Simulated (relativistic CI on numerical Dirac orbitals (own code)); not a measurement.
**Inner-shell lines of Og88+**

These numbers are calculated, not measured: Dirac-Coulomb-Breit CI, KLI orbitals optimised for each configuration, QED by a radiative potential, valence Slater integrals scaled by 0.85 (own radial code, finite nucleus).

CI space (outside the closed core [Ne] 3s2 3d10): 3p⁶4s², 3p⁵4s²4d, 3p⁵4s²5s, 3p⁵4s²5d, 3p⁵4s4p5d, 3p⁶4s4p, 3p⁵4s4p5s. Levels of other configurations are missing.

The table holds the strongest lines. The upper levels have an inner-shell vacancy. Auger decay, open to those above the ionisation limit, is not computed, and radiative decays to configurations outside the model are missing too. Absolute energies can be off by a few tenths of a per cent, and at this charge the scaling can make term splittings too narrow, so close lines can change order. LS names give the leading component, which can be well under half, for lower levels too. Brackets number the levels in order of energy.

```
   λ (Å)                Upper             Lower   A (s⁻¹)  gA (s⁻¹)
 1.62649   3p⁵4s²4d ¹P°1 [11]    3p⁶4s² ¹S0 [1]  1.10e+15  3.31e+15
 1.32368   3p⁵4s4p5s ³D3 [64]  3p⁶4s4p ³P°2 [4]  9.76e+13  6.83e+14
  1.1961   3p⁵4s4p5d ³D1 [52]  3p⁶4s4p ³P°1 [3]  4.70e+14  1.41e+15
 1.19609   3p⁵4s4p5d ³P2 [53]  3p⁶4s4p ³P°1 [3]  2.64e+14  1.32e+15
 1.19602   3p⁵4s4p5d ³D1 [47]  3p⁶4s4p ³P°0 [2]  5.71e+14  1.71e+15
 1.19565   3p⁵4s4p5d ³D2 [59]  3p⁶4s4p ³P°1 [3]  3.11e+14  1.56e+15
 1.19555   3p⁵4s²5d ¹P°1 [29]    3p⁶4s² ¹S0 [1]  6.02e+14  1.81e+15
 1.19504  3p⁵4s4p5d ³D3 [107]  3p⁶4s4p ³P°2 [4]  1.15e+14  8.03e+14
 1.19485  3p⁵4s4p5d ³P2 [108]  3p⁶4s4p ³P°2 [4]  3.43e+14  1.72e+15
 1.19458  3p⁵4s4p5d ³S1 [109]  3p⁶4s4p ³P°2 [4]  5.58e+14  1.67e+15
  1.1945  3p⁵4s4p5d ¹D2 [124]  3p⁶4s4p ¹P°1 [5]  3.21e+14  1.61e+15
 1.19446  3p⁵4s4p5d ³D3 [111]  3p⁶4s4p ³P°2 [4]  2.47e+14  1.73e+15
 1.19444  3p⁵4s4p5d ¹P1 [126]  3p⁶4s4p ¹P°1 [5]  5.81e+14  1.74e+15
 1.19438  3p⁵4s4p5d ³P2 [112]  3p⁶4s4p ³P°2 [4]  1.97e+14  9.86e+14
 1.19422  3p⁵4s4p5d ³P0 [127]  3p⁶4s4p ¹P°1 [5]  5.93e+14  5.93e+14
 1.19373  3p⁵4s4p5d ³D3 [116]  3p⁶4s4p ³P°2 [4]  1.44e+14  1.01e+15
 1.11219   3p⁵4s²4d ³D°1 [77]    3p⁶4s² ¹S0 [1]  2.46e+14  7.39e+14
0.884143  3p⁵4s4p5d ³D2 [174]  3p⁶4s4p ³P°2 [4]  1.42e+14  7.11e+14
0.884095  3p⁵4s4p5d ³D3 [175]  3p⁶4s4p ³P°2 [4]  1.93e+14  1.35e+15
0.884093  3p⁵4s4p5d ³F2 [181]  3p⁶4s4p ¹P°1 [5]  1.90e+14  9.52e+14
```

The calculation behind this needed 0.51 s on one thread (processor not recorded).
